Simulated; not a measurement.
Zr(C5H4NH2)Cl3 (C5H6Cl3NZr). Total charge 0; triplet. Geometry PBE-D4/def2-SVP, that of the neutral singlet; atoms count from 1.

```xyz
16

Zr    1.079    0.228    0.993
C    -0.970   -0.504   -0.309
N    -1.857   -1.397    0.253
C    -1.002    0.925   -0.177
C     0.097    1.468   -0.917
C     0.834    0.388   -1.469
C     0.197   -0.833   -1.076
H    -1.530   -2.356    0.372
H    -2.413   -1.058    1.040
H    -1.753    1.497    0.379
H     0.342    2.533   -1.011
H     1.751    0.469   -2.067
H     0.528   -1.846   -1.331
Cl    3.011    1.601    0.922
Cl    1.830   -1.985    1.462
Cl   -0.145    0.870    2.936
```

In the def2 sets Zr takes a core potential; there is no spin–orbit coupling. At PBE0-D4/def2-TZVP a singlet of charge 0 lies 3.36 eV below the triplet at the same geometry.

Q: Estimate the Mulliken populations from the PBE0/def2-TZVP orbitals of the program.

A: 
| atom | charge (e) | spin (α − β) | d electrons |
| --- | --- | --- | --- |
| Zr1 | 0.89 | 0.70 | 2.28 |
| C2 | 0.18 | 0.24 | – |
| N3 | -0.35 | 0.27 | – |
| C4 | -0.21 | -0.03 | – |
| C5 | -0.18 | 0.37 | – |
| C6 | -0.18 | 0.37 | – |
| C7 | -0.21 | -0.02 | – |
| H8 | 0.29 | 0.00 | – |
| H9 | 0.29 | 0.00 | – |
| H10 | 0.18 | 0.00 | – |
| H11 | 0.18 | -0.02 | – |
| H12 | 0.18 | -0.02 | – |
| H13 | 0.18 | 0.00 | – |
| Cl14 | -0.39 | 0.10 | – |
| Cl15 | -0.43 | 0.03 | – |
| Cl16 | -0.43 | 0.03 | – |
Mulliken values depend strongly on the basis.

Q: Where does the spin sit?

A: Summed by element: Zr 0.70, C 0.92, N 0.27, H -0.06, Cl 0.17, of 2 unpaired in all. Largest on single atoms: Zr1 0.70, C6 0.37, C5 0.37.

Q: And the Mayer bond orders between heavy atoms (over 0.3)?

A: Zr1–C4 0.32 (2.49 Å); Zr1–C5 0.35 (2.48 Å); Zr1–C6 0.35 (2.48 Å); Zr1–C7 0.32 (2.49 Å); Zr1–Cl14 0.98 (2.37 Å); Zr1–Cl15 0.98 (2.38 Å); Zr1–Cl16 0.98 (2.38 Å); C2–N3 1.32 (1.38 Å); C2–C4 1.15 (1.43 Å); C2–C7 1.15 (1.43 Å); C4–C5 1.34 (1.43 Å); C5–C6 1.03 (1.42 Å); C6–C7 1.34 (1.43 Å).
